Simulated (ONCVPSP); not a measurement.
# Cutoff test, aluminium (Al), ONCV

| Property | Result |
| --- | --- |
| Element | Al (Z = 13) |
| Generator | ONCVPSP 4.0.1 |
| Type | optimised norm-conserving Vanderbilt (ONCV) |
| Functional | PBEsol |
| Relativity | scalar-relativistic |
| Frozen core | [Ne] |
| Valence charge | 3 |
| Reference configuration | 3s1.75 3p1.25 |
| Partial waves | 3s: rc 1.85 bohr, ncon 3, nbas 6, qcut 4.4 1/bohr, 3 projectors, debl 1.9 Ha; 3p: rc 1.85 bohr, ncon 4, nbas 7, qcut 5.3 1/bohr, 2 projectors, debl 1.1 Ha; d scattering state at 0.27 Ha: rc 1.70 bohr, ncon 3, nbas 8, qcut 6.2 1/bohr, 1 projector |
| Local potential | polynomial inside 1.35 bohr (lpopt 4, dvloc0 2 Ha) |
| Core correction | none |

**Question.** For each optimised wave give the share of its norm inside rc, the residual kinetic energy above qcut (Ha) and the cutoffs (Ha) for errors of 10, 1, 0.1 and 0.01 mHa per electron.

**Answer.**

```json
{"wave": "3s", "norm inside rc": "0.261", "residual KE": "7.8e-06", "10 mHa": "3.8", "1 mHa": "6.1", "0.1 mHa": "8.0", "0.01 mHa": "9.6"}
{"wave": "s projector 2", "norm inside rc": "0.122", "residual KE": "1.4e-04", "10 mHa": "5.6", "1 mHa": "7.5", "0.1 mHa": "13.1", "0.01 mHa": "43.4"}
{"wave": "s projector 3", "norm inside rc": "0.134", "residual KE": "7.3e-03", "10 mHa": "9.4", "1 mHa": "15.6", "0.1 mHa": "50.3", "0.01 mHa": "83.8"}
{"wave": "3p", "norm inside rc": "0.121", "residual KE": "3.8e-05", "10 mHa": "1.3", "1 mHa": "2.2", "0.1 mHa": "11.2", "0.01 mHa": "36.0"}
{"wave": "p projector 2", "norm inside rc": "0.229", "residual KE": "7.0e-03", "10 mHa": "12.2", "1 mHa": "47.1", "0.1 mHa": "58.9", "0.01 mHa": "76.5"}
{"wave": "d projector 1", "norm inside rc": "0.091", "residual KE": "1.2e-05", "10 mHa": "5.8", "1 mHa": "11.3", "0.1 mHa": "15.7", "0.01 mHa": "20.3"}
```

The occupied waves need 6.1 Ha and 11 Ha for 1 and 0.1 mHa. The cutoffs count occupied waves only; projector 2 of the p channel, the hardest unoccupied one, needs 47 Ha at the loose tolerance. Note: ghosts flagged at negative energy: s at -64.7 eV; GHOST(+) flags only above 600 eV. A true bound ghost makes a file unfit for plane-wave use.

Run time: the ONCVPSP run behind this needed 3.3 s of wall time on one thread (processor not recorded).
